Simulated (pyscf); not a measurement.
## Hydrogen shift: H₃C–Se• → •H₂C–SeH

Gas phase, doublet surface, charge 0. Bonds broken: C1–H3. Bonds formed: Se2–H3. Single points on ωB97X-D3(BJ)/def2-SVP structures (PySCF, gas phase). MP2 and CC: frozen core, UHF for open shells. ΔMP2 is the change of the MP2 total energy from the triple- to the quadruple-zeta basis.

Transition state (Å):

```xyz
5

C     -1.4887    -0.6842     0.2119
Se    -0.3356     0.7376     0.7663
H     -0.1546    -0.1813    -0.4661
H     -2.3391    -0.4669    -0.4400
H     -1.3409    -1.6886     0.6176
```

One imaginary mode, 1606i cm⁻¹; descent along it reached the two sides named.

| bond | change | reactant side (Å) | saddle | product side |
|---|---|---|---|---|
| C1–H3 | breaks | 1.102 | 1.579 | 2.484 |
| Se2–H3 | forms | 2.484 | 1.548 | 1.466 |

Electronic energies relative to the reactant's lowest minimum found (kcal/mol):

```
level                             barrier  reaction energy  reverse barrier
--------------------------------  -------  ---------------  ---------------
ωB97X-D3(BJ)/def2-TZVP               49.2            +21.5             27.8
PBE/def2-TZVP                        43.4            +19.2             24.2
r²SCAN/def2-TZVP                     44.1            +18.0             26.1
B3LYP-D3(BJ)/def2-TZVP               47.7            +20.6             27.1
PBE0-D3(BJ)/def2-TZVP                46.5            +20.4             26.1
M06-2X/def2-TZVP                     52.0            +26.0             26.0
ωB97M-D3(BJ)/def2-TZVP               49.7            +23.0             26.7
HF/def2-TZVP                         57.8            +23.7             34.2
MP2/def2-QZVPP                       48.8            +22.4             26.4
CCSD/def2-TZVPP                      49.9            +21.6             28.2
CCSD(T)/def2-TZVPP                   48.1            +21.1             27.0
CCSD(T)/def2-TZVPP + ΔMP2(QZVPP)     47.4            +20.8             26.6
```

With CCSD(T)/def2-TZVPP + ΔMP2(QZVPP) energies and thermal terms (ideal gas, 1 atm, RRHO with modes under 100 cm⁻¹ raised to 100, one conformer, R ln 2 for rigid chiral ones), in kcal/mol:

```
T (K)   ΔH‡   ΔG‡     ΔH     ΔG
-----  ----  ----  -----  -----
298    43.1  42.3  +18.0  +16.1
600    43.4  41.4  +18.7  +13.8
900    43.3  40.4  +19.2  +11.3
1200   43.1  39.4  +19.5   +8.6
```

This is the saddle that the search found; another between the same sides may lie lower. The CCSD(T) − MP2 part came from the unnamed code, without density fitting, on the same reference. The frozen core leaves the outer d or s,p core shells of the metals and heavy elements correlated in the MP2 and CC values, and def2-TZVPP describes them poorly, which can shift differences by a few kcal/mol. Elements up to Kr have no core potential and no relativistic terms here.
